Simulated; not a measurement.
Species: CTa, net charge 0, doublet state. The spin state was set by rule; other spins were not relaxed. SMILES: [C][Ta]

Atoms: Ta1, C2. Bonds: Ta1-C2.

Optimised bond lengths (Å) and angles (degrees) at several levels: SVWN5/def2-TZVP with the program; B3LYP-D3(BJ)/def2-TZVP with the program; wB97X-V/def2-TZVP with the program. All runs are unrestricted. ⟨S²⟩ is 0.76 with SVWN5 (nearly a pure doublet), 0.90 with wB97X-V (spin-contaminated) and 1.14 with B3LYP-D3(BJ) (strongly spin-contaminated).

```json
[
 {"coordinate": "Ta1-C2", "SVWN5/def2-TZVP": "(withheld)", "B3LYP-D3(BJ)/def2-TZVP": "1.755", "wB97X-V/def2-TZVP": "1.728"}
]
```

Problem. Fill in the missing entries.

Solution. 
- Ta1-C2, SVWN5/def2-TZVP: 1.723
